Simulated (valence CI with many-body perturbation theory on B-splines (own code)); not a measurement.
Values are calculated unless marked as measured or tabulated.
Run record, Ds LXX

Level of theory: relativistic CI+MBPT: five valence electrons over a frozen Dirac-Fock core [Kr], a basis of 6 s, 6 p, 5 d, 5 f, 1 g functions for each j, with the one-electron correlation potential Σ1 (screened to all orders), the two-electron term Σ2, the three-electron term Σ3, Breit, model QED; selected single and double excitations, second order for the rest, scaled by the run's own slope (own B-spline code, finite nucleus).

Command, and the settings that its task file holds:

```sh
python run_cv.py task.json out
```

```
atom Ds  Z=110  mass_number=282  rms_radius_fm=6.0522
core [Kr]
valence 4d5
avg = 1
basis = S
breit = 1
cap = 10000
capref = 1200
cscale = 1
de = 0.0
dress = 0
eps = 2e-08
extrap = 1
h = 0.27
hh = 1
l2 = 3
lcore = 1
maxit = 60
n2 = 5
natural = 1
nlev = 20
nno = [3, 3, 3, 3, 1]
nroot = 26
nsp = [3, 3, 2, 2, 0]
pt2 = 1
qed = 1
rpa = 1
s1 = 1
s2 = 1
s3 = 1
screen = 1
tol = 2e-05
whole = 1
```

It took 45 s on 1 thread of Arm Neoverse N1 (shared host).

Log. The first blocks belong to the next ion, which gives the ionisation energy. Fields: 2J, parity (1 odd), roots, reference size, generating configurations, candidates as configurations/state functions, variational space P, stored matrix elements, Davidson steps; e2 is the range of second-order energies in hartree. The first line gives the box (bohr), its intervals, the orbitals and the steps of their self-consistent field. Window is the range of levels sought, series limit the energy at which the first omitted orbital would enter, core excitation an estimate of the first excitation out of the core, left out the lowest levels not solved, and shifts from estimates the range by which levels moved from their first estimate, all in cm⁻¹.

```
rmax 2.1 intervals 55 orbitals 40 references ['4d5', '4d4 4f', '4d3 4f2', '4d4 5s', '4d2 4f3'] scf 4 t 1.6
2J=0 par=0 roots 2 ref 26 generators 4 cand 3218/7270 P 575/1000 nnz 0 it 0
2J=0 par=0 roots 2 ref 26 generators 8 cand 3017/6886 P 1090/2144 nnz 0 it 4
   second order: generators 11 cand 3822/9010 e2 -0.00001 -0.00001
reference levels 1532, estimated 28, window 1993184 1/cm; series limit 18640473, core excitation 2491481
2J=5 par=0 roots 4 ref 183 generators 7 cand 4989/140422 P 302/3723 nnz 3.4e+06 it 4
2J=5 par=0 roots 4 ref 183 generators 13 cand 5625/161318 P 822/9986 nnz 2.1e+07 it 5
   second order: generators 14 cand 5105/155055 e2 -0.00090 -0.00029
2J=7 par=0 roots 3 ref 192 generators 4 cand 4251/133718 P 235/3744 nnz 3.7e+06 it 4
2J=7 par=0 roots 3 ref 192 generators 9 cand 5645/175457 P 693/9986 nnz 2.3e+07 it 5
   second order: generators 10 cand 5187/169215 e2 -0.00088 -0.00047
2J=3 par=0 roots 3 ref 141 generators 7 cand 4986/110913 P 332/3678 nnz 3.3e+06 it 4
2J=3 par=0 roots 3 ref 141 generators 9 cand 5599/123487 P 947/9999 nnz 2.1e+07 it 5
   second order: generators 12 cand 6022/140507 e2 -0.00041 -0.00025
2J=11 par=0 roots 2 ref 150 generators 4 cand 4013/108843 P 307/3703 nnz 3.6e+06 it 4
2J=11 par=0 roots 2 ref 150 generators 8 cand 5403/143815 P 937/9983 nnz 2.2e+07 it 5
   second order: generators 10 cand 4773/137535 e2 -0.00019 -0.00015
2J=9 par=0 roots 2 ref 181 generators 5 cand 4179/127512 P 249/3721 nnz 3.7e+06 it 4
2J=9 par=0 roots 2 ref 181 generators 8 cand 5573/167786 P 713/9995 nnz 2.3e+07 it 5
   second order: generators 10 cand 5109/161512 e2 -0.00053 -0.00038
2J=1 par=0 roots 2 ref 77 generators 6 cand 4754/59223 P 539/3592 nnz 2.9e+06 it 4
2J=1 par=0 roots 2 ref 77 generators 9 cand 5330/65726 P 1379/9989 nnz 1.5e+07 it 5
   second order: generators 10 cand 4490/59329 e2 -0.00006 -0.00005
left out: unestimated 3335850, estimated 2310184, shifts from estimates -81 to 6
operators 4.6
```

The Davidson iterations converged. The settings are bad on purpose, so the numbers may not be properties of the ion.

No measured spectrum was set against this ion. As an estimate, large intervals hold to a few tenths of a per cent, small ones and those within an open d or f shell to about a per cent. The list stops below the first excitations out of the core. Only levels of the ground parity were solved; by the run's estimate the other parity begins above the list, which can be wrong where configurations are misplaced.

| Quantity | Value |
| --- | --- |
| Valence energy | -986.7779 hartree |
| Ionisation energy | 5056.3 eV (NIST: 5060 ± 50 eV (theoretical)) |
| Reference configurations for the orbitals | 4d5, 4d4 4f, 4d3 4f2, 4d4 5s, 4d2 4f3 |
| Radial orbitals | 40 |
| Box radius | 2.133 bohr |
| Largest variational space | 9999 |
| Lowest levels | (4d3/2^4 4d5/2) J=5/2 0, (4d3/2^3 4d5/2^2) J=5/2 [a] 1079600, (4d3/2^3 4d5/2^2) J=7/2 [a] 1142900, (4d3/2^3 4d5/2^2) J=3/2 [a] 1149700, (4d3/2^3 4d5/2^2) J=11/2 1158300, (4d3/2^3 4d5/2^2) J=9/2 1187000, (4d3/2^3 4d5/2^2) J=5/2 [b] 1206300, (4d3/2^3 4d5/2^2) J=7/2 [b] 1228900, (4d3/2^3 4d5/2^2) J=1/2 1234600, (4d3/2^3 4d5/2^2) J=3/2 [b] 1328400 cm⁻¹ |

Levels are named by their leading jj configuration (3d3/2^4 stands for four electrons in 3d with j = 3/2), which in mixed levels can hold well under half, so a name can repeat and another be missing. Letters in brackets count levels of one name in rising energy.
